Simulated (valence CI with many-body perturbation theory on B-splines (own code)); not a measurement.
Mt XCVII: electric-dipole lines

Method: configuration interaction combined with many-body perturbation theory (CI+MBPT): three valence electrons over a frozen Dirac-Fock core [Ne], radial functions for each j: 11 s, 11 p, 10 d, 8 f, 5 g, 2 h, with the one-electron correlation potential Σ1, the two-electron term Σ2, the three-electron term Σ3, Breit, model QED; selected CI, second order for the rest, scaled by the run's own slope (own B-spline code, finite nucleus).

The last digits are not significant, and no measured levels were compared; by estimate large intervals hold to a few tenths of a per cent, small ones and those within an open d or f shell to about a per cent.

Lines 201 to 250 of 568 in falling wavelength, among levels below 769.98 Ry, chosen from the strongest by gf and those to the six lowest levels. Wavelengths and rates use the calculated energies. Electric multipoles are in the length gauge, E1 and E2 with the static RPA response of the core. Weak lines are less certain than strong ones. Lines between different terms over intervals too small for the method are left out, as are lines whose strength nearly cancels. The highest levels of a list are the least certain.

Levels are named by their leading jj configuration (3d3/2^4 stands for four electrons in 3d with j = 3/2), which in mixed levels can hold well under half, so a name can repeat and another be missing. Letters in brackets count levels of one name in rising energy.

```tsv
λ vac (Å)	Upper	Lower	A (s⁻¹)	log gf	Branch %
4.298	(3p3/2 3d5/2^2) J=5/2 [a]	(3s 3d5/2^2) J=5/2	3.88e+13	-0.19	37.1
4.297	(3p3/2 3d3/2 3d5/2) J=5/2 [c]	(3s 3d3/2 3d5/2) J=3/2 [b]	2.79e+13	-0.33	15.2
4.295	(3p1/2 3p3/2 3d5/2) J=5/2 [a]	(3s 3p1/2 3d5/2) J=5/2 [b]	2.24e+13	-0.43	64.2
4.294	(3p3/2 3d5/2^2) J=7/2 [a]	(3s 3d5/2^2) J=5/2	7.31e+13	0.21	71.5
4.291	(3p1/2 3p3/2 3d5/2) J=9/2	(3s 3p1/2 3d5/2) J=7/2	2.64e+13	-0.14	98.0
4.291	(3p1/2 3d3/2^2) J=5/2	(3p1/2^2 3d3/2) J=3/2	2.49e+13	-0.38	98.6
4.291	(3p3/2^2 3d3/2) J=5/2	(3s 3p3/2 3d3/2) J=3/2 [b]	1.13e+14	0.27	40.1
4.290	(3p3/2 3d5/2^2) J=11/2	(3s 3d5/2^2) J=9/2	9.68e+13	0.51	98.3
4.288	(3d3/2^2 3d5/2) J=5/2 [a]	(3p1/2 3d3/2 3d5/2) J=3/2 [b]	9.88e+12	-0.79	6.1
4.288	(3p1/2 3p3/2 3d3/2) J=5/2 [a]	(3s 3p1/2 3d3/2) J=5/2	1.26e+13	-0.68	26.2
4.288	(3p3/2 3d3/2 3d5/2) J=7/2 [b]	(3s 3d3/2 3d5/2) J=9/2	1.75e+13	-0.41	9.9
4.286	(3p3/2^2 3d3/2) J=3/2 [b]	(3s 3p3/2 3d3/2) J=1/2 [b]	1.16e+14	0.10	41.4
4.286	(3p3/2 3d3/2 3d5/2) J=3/2 [b]	(3s 3d3/2 3d5/2) J=3/2 [b]	2.87e+13	-0.50	15.3
4.283	(3p3/2 3d5/2^2) J=3/2 [a]	(3s 3d5/2^2) J=1/2	5.20e+13	-0.24	49.2
4.283	(3p3/2 3d5/2^2) J=1/2	(3s 3d5/2^2) J=3/2	1.02e+14	-0.25	94.1
4.283	(3p3/2 3d3/2 3d5/2) J=3/2 [c]	(3s 3d3/2 3d5/2) J=1/2	5.89e+13	-0.19	32.1
4.280	(3p3/2 3d3/2 3d5/2) J=7/2 [a]	(3s 3d3/2 3d5/2) J=5/2 [a]	5.20e+13	0.06	28.8
4.280	(3p3/2^2 3d5/2) J=5/2 [a]	(3s 3p3/2 3d5/2) J=3/2 [b]	8.37e+13	0.14	40.8
4.280	(3p3/2 3d3/2^2) J=3/2 [b]	(3s 3d3/2^2) J=1/2	1.34e+14	0.17	51.2
4.278	(3p3/2 3d3/2 3d5/2) J=7/2 [c]	(3s 3d3/2 3d5/2) J=5/2 [b]	3.71e+13	-0.09	20.5
4.276	(3p3/2 3d3/2 3d5/2) J=5/2 [c]	(3s 3d3/2 3d5/2) J=5/2 [b]	2.74e+13	-0.35	14.9
4.272	(3d3/2^2 3d5/2) J=3/2	(3p1/2 3d3/2 3d5/2) J=3/2 [b]	5.20e+13	-0.25	31.9
4.272	(3p3/2 3d3/2^2) J=5/2	(3p1/2 3p3/2 3d3/2) J=3/2 [b]	1.12e+14	0.27	43.8
4.271	(3p1/2 3p3/2^2) J=3/2	(3s 3p1/2 3p3/2) J=3/2 [b]	9.33e+12	-0.99	10.4
4.270	(3s 3p3/2 3d3/2) J=3/2 [b]	(3s^2 3d3/2) J=3/2	3.74e+13	-0.39	15.4
4.269	(3p3/2 3d3/2^2) J=1/2	(3p1/2 3p3/2 3d3/2) J=3/2 [b]	5.82e+13	-0.50	22.1
4.267	(3p3/2 3d3/2 3d5/2) J=9/2 [b]	(3s 3d3/2 3d5/2) J=7/2 [b]	9.87e+13	0.43	56.1
4.266	(3p3/2 3d3/2 3d5/2) J=5/2 [b]	(3s 3d3/2 3d5/2) J=7/2 [a]	9.00e+12	-0.83	4.9
4.266	(3p3/2 3d3/2 3d5/2) J=5/2 [a]	(3s 3d3/2 3d5/2) J=3/2 [a]	3.99e+13	-0.18	21.9
4.266	(3s 3p3/2 3d3/2) J=5/2 [a]	(3s 3p1/2 3p3/2) J=5/2	2.58e+12	-1.37	6.6
4.266	(3p3/2^2 3d5/2) J=3/2	(3s 3p3/2 3d5/2) J=5/2 [b]	6.51e+13	-0.15	30.8
4.265	(3p1/2 3p3/2 3d5/2) J=5/2 [b]	(3s 3p1/2 3d5/2) J=3/2	2.04e+13	-0.48	25.8
4.264	(3p3/2 3d3/2 3d5/2) J=3/2 [a]	(3p1/2 3p3/2 3d5/2) J=3/2 [b]	2.27e+13	-0.61	12.3
4.264	(3p3/2 3d3/2 3d5/2) J=5/2 [b]	(3s 3d3/2 3d5/2) J=3/2 [a]	3.96e+13	-0.19	21.7
4.264	(3p3/2 3d3/2 3d5/2) J=1/2 [a]	(3s 3d3/2 3d5/2) J=3/2 [a]	5.30e+13	-0.54	28.4
4.263	(3p1/2 3p3/2 3d3/2) J=3/2 [a]	(3s 3p1/2 3d3/2) J=5/2	2.55e+13	-0.56	29.9
4.263	(3p3/2 3d3/2 3d5/2) J=3/2 [c]	(3s 3d3/2 3d5/2) J=3/2 [b]	5.62e+13	-0.21	30.6
4.262	(3p3/2^2 3d3/2) J=3/2 [b]	(3s 3p3/2 3d3/2) J=5/2 [c]	8.28e+13	-0.04	29.6
4.262	(3p3/2^2 3d5/2) J=3/2	(3s 3p3/2 3d5/2) J=3/2 [b]	6.15e+13	-0.17	29.1
4.261	(3p3/2 3d3/2 3d5/2) J=1/2 [b]	(3s 3d3/2 3d5/2) J=1/2	1.24e+14	-0.17	67.3
4.261	(3p3/2^2 3d5/2) J=7/2	(3s 3p3/2 3d5/2) J=7/2 [a]	5.48e+13	0.08	26.8
4.260	(3d3/2^2 3d5/2) J=5/2 [a]	(3p1/2 3d3/2 3d5/2) J=5/2 [b]	6.58e+13	0.03	40.9
4.260	(3p3/2^2 3d5/2) J=9/2	(3s 3p3/2 3d5/2) J=7/2 [a]	1.02e+13	-0.56	5.0
4.259	(3p1/2 3p3/2 3d5/2) J=7/2 [a]	(3s 3p1/2 3d5/2) J=5/2 [a]	5.81e+13	0.10	80.4
4.259	(3p1/2 3p3/2 3d5/2) J=5/2 [b]	(3s 3p1/2 3d5/2) J=5/2 [b]	1.18e+13	-0.72	15.0
4.259	(3p3/2^3) J=3/2	(3s 3p3/2^2) J=3/2	2.05e+14	0.35	66.1
4.259	(3p3/2 3d3/2 3d5/2) J=7/2 [c]	(3s 3d3/2 3d5/2) J=9/2	9.86e+12	-0.67	5.5
4.259	(3s 3p1/2 3p3/2) J=3/2 [b]	(3s^2 3p1/2) J=1/2	1.48e+13	-0.79	99.4
4.259	(3p3/2 3d3/2 3d5/2) J=9/2 [a]	(3p1/2 3p3/2 3d5/2) J=7/2 [b]	6.36e+13	0.24	36.2
4.258	(3d3/2^2 3d5/2) J=1/2	(3p1/2 3d3/2 3d5/2) J=3/2 [b]	6.37e+13	-0.46	38.8
```

The calculation behind this took 83 s on one thread of Arm Neoverse V1. The host was shared with other jobs, which can slow a run.
